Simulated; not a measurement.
C4H6Cd⁺, that is Cd(vinyl)2 with one electron fewer. Charge 1, multiplicity 2. Geometry PBE0-D4/def2-SVP, that of the neutral singlet.

```xyz
11

Cd    0.3374   -0.3245    0.1352
C     0.9623   -0.4847   -1.8587
C     0.1335   -0.4880   -2.9121
H     2.0355   -0.5682   -2.0830
H    -0.9564   -0.4095   -2.8153
H     0.5019   -0.5704   -3.9441
C    -0.3035   -0.1456    2.1224
C    -0.6778    1.0073    2.6943
H    -0.3483   -1.0418    2.7582
H    -0.6752    1.9667    2.1624
H    -1.0093    1.0588    3.7407
```

In the def2 sets Cd takes a core potential; there is no spin–orbit coupling.

Problem. Estimate the α-spin orbital energies around the gap (eV) with PBE-D4/def2-TZVP, r2SCAN-D4/def2-TZVP, PBE0-D4/def2-TZVP.

Solution. 
```csv
orbital,PBE-D4/def2-TZVP,r2SCAN-D4/def2-TZVP,PBE0-D4/def2-TZVP
HOMO−5,-14.83,-15.21,-16.44
HOMO−4,-14.81,-15.21,-16.44
HOMO−3,-12.85,-13.12,-14.16
HOMO−2,-12.15,-12.51,-13.53
HOMO−1,-11.90,-12.10,-13.07
HOMO,-11.85,-12.04,-13.01
LUMO,-6.62,-6.37,-5.68
LUMO+1,-6.50,-6.25,-5.57
LUMO+2,-5.86,-5.61,-5.02
LUMO+3,-5.03,-4.64,-4.11
LUMO+4,-4.80,-4.39,-3.87
LUMO+5,-2.99,-2.19,-2.19
β HOMO,-11.76,-11.97,-12.89
β LUMO,-11.31,-11.17,-10.66
```

Wall-clock times with 11 atoms in the input: PBE-D4/def2-TZVP single point, 3.7 s; PBE0-D4/def2-TZVP single point, 8 s; r2SCAN-D4/def2-TZVP single point, 8.5 s. They ran on 4 threads of Arm Neoverse V1. Each time covers all that its run computed. The hosts were shared, so the times are rough. The program was a development build.
